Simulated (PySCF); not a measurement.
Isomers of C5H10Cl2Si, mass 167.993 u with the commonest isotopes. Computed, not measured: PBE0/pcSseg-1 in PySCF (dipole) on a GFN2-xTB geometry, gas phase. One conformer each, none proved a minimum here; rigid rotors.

**Question.** Order these by out-of-plane moment Σ m c² = (Ia + Ib − Ic)/2, smallest first.
A. `[CH2:1]=[CH:2][SiH2:3][C@:4]([CH3:5])([Cl:6])[CH2:7][Cl:8]` with C1–C2–Si3–C4 108°, C2–Si3–C4–C5 -172°, Si3–C4–C7–Cl8 -56°
B. `[Cl:1][CH2:2][Si@H:3]([Cl:4])[CH2:5][CH:6]1[CH2:7][CH2:8]1` with Cl1–C2–Si3–Cl4 -179°, C2–Si3–C5–C6 58°, Si3–C5–C6–C7 -157°
C. `[CH3:1][C@@H:2]1[SiH2:3][CH2:4][C@@H:5]1[CH:6]([Cl:7])[Cl:8]` with C4–C5–C6–Cl7 71°, C1–C2–Si3–C4 -138°, C2–Si3–C4–C5 13°, Si3–C4–C5–C6 105°, C1–C2–C5–C4 144°

**Answer.** B (60.76 u·Å²), A (101.03 u·Å²), C (126.40 u·Å²).

**Question.** Order these by rotational constant A, largest first.
A. `[Cl:1][CH2:2][Si@H:3]([Cl:4])[CH2:5][CH:6]1[CH2:7][CH2:8]1` with Cl1–C2–Si3–Cl4 -179°, C2–Si3–C5–C6 58°, Si3–C5–C6–C7 -157°
B. `[CH2:1]=[CH:2][SiH2:3][C@:4]([CH3:5])([Cl:6])[CH2:7][Cl:8]` with C1–C2–Si3–C4 108°, C2–Si3–C4–C5 -172°, Si3–C4–C7–Cl8 -56°
C. `[CH3:1][C@@H:2]1[SiH2:3][CH2:4][C@@H:5]1[CH:6]([Cl:7])[Cl:8]` with C4–C5–C6–Cl7 71°, C1–C2–Si3–C4 -138°, C2–Si3–C4–C5 13°, Si3–C4–C5–C6 105°, C1–C2–C5–C4 144°

**Answer.** C (1790 MHz), B (1270 MHz), A (1061 MHz).

**Question.** Order these by radius of gyration √(Σ m r²/M), largest first.
A. `[Cl:1][CH2:2][Si@H:3]([Cl:4])[CH2:5][CH:6]1[CH2:7][CH2:8]1` with Cl1–C2–Si3–Cl4 -179°, C2–Si3–C5–C6 58°, Si3–C5–C6–C7 -157°
B. `[CH3:1][C@@H:2]1[SiH2:3][CH2:4][C@@H:5]1[CH:6]([Cl:7])[Cl:8]` with C4–C5–C6–Cl7 71°, C1–C2–Si3–C4 -138°, C2–Si3–C4–C5 13°, Si3–C4–C5–C6 105°, C1–C2–C5–C4 144°
C. `[CH2:1]=[CH:2][SiH2:3][C@:4]([CH3:5])([Cl:6])[CH2:7][Cl:8]` with C1–C2–Si3–C4 108°, C2–Si3–C4–C5 -172°, Si3–C4–C7–Cl8 -56°

**Answer.** A (2.342 Å), C (2.159 Å), B (2.108 Å).

```json
{"SMILES": "C=C[SiH2][C@](C)(Cl)CCl", "point group": "C1", "Ia (u·Å²)": "397.88", "Ib (u·Å²)": "486.53", "Ic (u·Å²)": "682.34", "κ": "0.13", "μa (D)": "0.37", "μb (D)": "0.11", "μc (D)": "0.05"}
{"SMILES": "ClC[Si@H](Cl)CC1CC1", "point group": "C1", "Ia (u·Å²)": "476.26", "Ib (u·Å²)": "505.98", "Ic (u·Å²)": "860.73", "κ": "0.74", "μa (D)": "0.27", "μb (D)": "0.77", "μc (D)": "0.08"}
{"SMILES": "C[C@@H]1[SiH2]C[C@@H]1C(Cl)Cl", "point group": "C1", "Ia (u·Å²)": "282.40", "Ib (u·Å²)": "590.51", "Ic (u·Å²)": "620.11", "κ": "-0.92", "μa (D)": "1.56", "μb (D)": "0.16", "μc (D)": "1.45"}
```

Run times: 3 timed runs behind this (PBE0/pcSseg-1 NMR shielding; inputs of 18 atoms) took 36 s to 2.1 min of wall time each, on one thread of various Arm Neoverse and Intel Xeon processors. The hosts were shared with other jobs.
